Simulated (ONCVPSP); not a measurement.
# bromine: ONCV pseudisation with PBE, fully relativistic reference atom.

bromine, optimised norm-conserving Vanderbilt (ONCV), made with ONCVPSP 4.0.1 (PBE, fully relativistic). Core [Ar] 3d10, reference 4s2 4p5. Waves: 4s: rc 1.25 bohr, ncon 3, nbas 7, qcut 6.5 1/bohr, 2 projectors, debl 2.2 Ha; 4p: rc 1.80 bohr, ncon 4, nbas 7, qcut 4.3 1/bohr, 3 projectors, debl 3.3 Ha; d scattering state at 0.09 Ha: rc 1.75 bohr, ncon 5, nbas 8, qcut 5.2 1/bohr, 1 projector. Local part: polynomial inside 1.25 bohr (lpopt 5, dvloc0 -1 Ha). Core correction: Teter function, fcfact 3, rcfact 1.45.

Open shells are filled in proportion to 2j + 1.

**Question.** Is a potential produced?

**Answer.** No. ONCVPSP 4.0.1 stopped with "ERROR pspot: first pseudo wave function has node, program will stop": the optimised pseudo-wave of the first projector has a node, so the radial equation cannot be inverted for a potential. It happened in the s channel.

Timing: the ONCVPSP run behind this lasted 0.24 s of wall time on one thread (processor not recorded).
